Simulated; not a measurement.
Ideal-gas functions of C$_{2}$H$_{4}$Cl$_{2}$Ge (`C=[CH][GeH]([Cl])[Cl]`) at 400 K and 1 bar, from a frequency run at PBE0-D4/def2-TZVP.

Molar mass 171.57 g/mol, point group C1 (symmetry number 1), electronic degeneracy 1, moments of inertia 211.866, 288.852, 426.41 u Å². Harmonic wavenumbers (cm⁻¹, unscaled): 69, 130, 142, 178, 334, 415, 434, 517, 606, 711, 728, 1011, 1014, 1026, 1279, 1434, 1675, 2182, 3141, 3168, 3230.

Use S(trans) = R[1.5 ln M + 2.5 ln T − 1.1517]; rotational temperatures θ = 24.2544 K / I; S(rot) = R[ln(√π/σ · √(T³/θAθBθC)) + 1.5]; for each mode x = 1.438777 ν̃/T, S = R[x/(eˣ − 1) − ln(1 − e⁻ˣ)] and H = RT x/(eˣ − 1); 1 cm⁻¹ = 0.0119627 kJ/mol; R = 8.31446 J/(mol·K).

By hand: the entropy, in J/(mol·K).

Translation 179.1. Rotation: θ = 0.1145, 0.084, 0.0569 K, giving 123.2. Vibration, mode by mode: 19.92, 14.71, 13.99, 12.16, 7.27, 5.71, 5.41, 4.26, 3.31, 2.46, 2.34, 1.04, 1.03, 1.00, 0.47, 0.30, 0.14, 0.03, 0.00, 0.00, 0.00, in all 95.6. Electronic 0.0. Sum 397.9 J/(mol·K).

By hand: H − E and G − E in kJ/mol, counted from the electronic energy.

Zero-point energy ½ × 23424 × 0.0119627 = 140.1; thermal vibration 19.7; translation, rotation and pV give 4 RT = 13.3. H − E = 173.1 kJ/mol, and G − E = 173.1 − 400 × 397.9/1000 = 13.9 kJ/mol.

Vibration gives 24 % of the entropy, 48.6 J/(mol·K) of it from the modes under 150 cm⁻¹: soft modes count most, and the harmonic formula is weakest for them. The sum counts one conformer and one mirror image; others add a mixing term.

Wall-clock times of runs on this molecule (9 atoms): PBE0-D4/def2-TZVP relaxation, 40 s; PBE0-D4/def2-TZVP vibrational analysis, 2.8 min. They ran on 4 threads of Arm Neoverse V2. The hosts were shared with other jobs. The program was a development build.
